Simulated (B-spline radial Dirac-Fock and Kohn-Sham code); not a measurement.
## Core and valence levels of Lr⁺

System: lawrencium as Lr⁺ in the configuration [Rn] 5f13 7s2 7p1 (an excited configuration); nuclear rms radius 5.9465 fm (A = 266).

Input file task.json (cfg lists n, l and occupation; rrms is the nuclear radius in fm):

```json
{"items": [{
  "Z": 103,
  "q": 1,
  "cfg": [[1, 0, 2], [2, 0, 2], [2, 1, 6], [3, 0, 2], [3, 1, 6], [3, 2, 10], [4, 0, 2], [4, 1, 6], [4, 2, 10], [4, 3, 14], [5, 0, 2], [5, 1, 6], [5, 2, 10], [5, 3, 13], [6, 0, 2], [6, 1, 6], [7, 0, 2], [7, 1, 1]],
  "A": 266,
  "rrms": 5.9465,
  "do": ["binding"]
}]}
```

Run with: `python xray_run.py task.json out`

Method: Dirac-Fock ΔSCF + Breit + QED. Computed with a radial finite-basis atomic code. Correlation energy is missing from these numbers. Energies are counted from the vacuum level. Subshells whose hole state is unreliable or did not converge are left out.

All terms are in eV, carry their sign (relaxation lowers the binding energy) and add up to the binding energy; ⟨r⟩ is the mean radius of the orbital in the initial state.

```
subshell  −ε (Koopmans)  relaxation    Gaunt  retardation      QED  binding energy  ⟨r⟩ (bohr)
       K       154204.6     -119.11  -796.25        77.62  -385.75        152981.1       0.011
      L1        30352.8      -71.97  -103.59         8.49   -69.02         30116.7       0.047
      L2        29373.9      -78.84  -172.50        14.48    -9.81         29127.3       0.037
      L3        22537.9      -69.94  -101.47        25.89    -9.90         22382.5       0.049
      M1         8038.1      -42.54   -21.71         1.90   -16.06          7959.7       0.123
      M2         7587.0      -44.52   -35.48         2.33    -2.78          7506.5       0.115
      M3         5952.5      -39.59   -20.29         5.46    -2.81          5895.3       0.136
      M4         5260.1      -43.81   -15.59         1.62     1.00          5203.3       0.117
      M5         4955.7      -42.31   -11.06         1.76     0.29          4904.4       0.123
      N1         2241.4      -21.97    -5.37         0.48    -4.44          2210.1       0.265
      N2         2028.9      -22.32    -8.84         0.54    -0.66          1997.6       0.262
      N3         1574.5      -19.69    -4.52         1.38    -0.70          1550.9       0.301
      N4         1242.5      -20.25    -2.82         0.24     0.31          1219.9       0.294
      N5         1162.9      -19.53    -1.69         0.29     0.13          1142.1       0.305
      O1          557.2      -10.23    -1.30         0.11    -1.19           544.5       0.540
      O2          465.8       -9.93    -2.10         0.11    -0.14           453.8       0.555
      O3          346.3       -8.29    -0.93         0.33    -0.14           337.2       0.634
      O4          211.0       -7.44    -0.40         0.03     0.10           203.3       0.690
      O5          193.0       -6.98    -0.15         0.04     0.06           185.9       0.717
    O6,7          38.20       -4.74     0.19        -0.04     0.07           33.68       0.961
      P1          100.3       -2.78    -0.23         0.01    -0.24           97.04       1.174
      P2          68.93       -2.55    -0.33         0.01    -0.01           66.04       1.281
      P3          47.24       -1.80    -0.10         0.05     0.00           45.38       1.535
      Q1          16.15       -0.31    -0.02         0.00    -0.02           15.81       3.082
    Q2,3           9.99       -0.11    -0.01         0.00     0.00            9.88       4.344
```

For the deepest level, K (1s), the Breit terms make up -0.470 % of the binding energy, QED -0.252 % and orbital relaxation -0.078 %.

Spin-orbit splittings: 2p 6744.8 eV, 3p 1611.2 eV, 3d 298.9 eV, 4p 446.7 eV, 4d 77.89 eV, 5p 116.5 eV, 5d 17.41 eV.
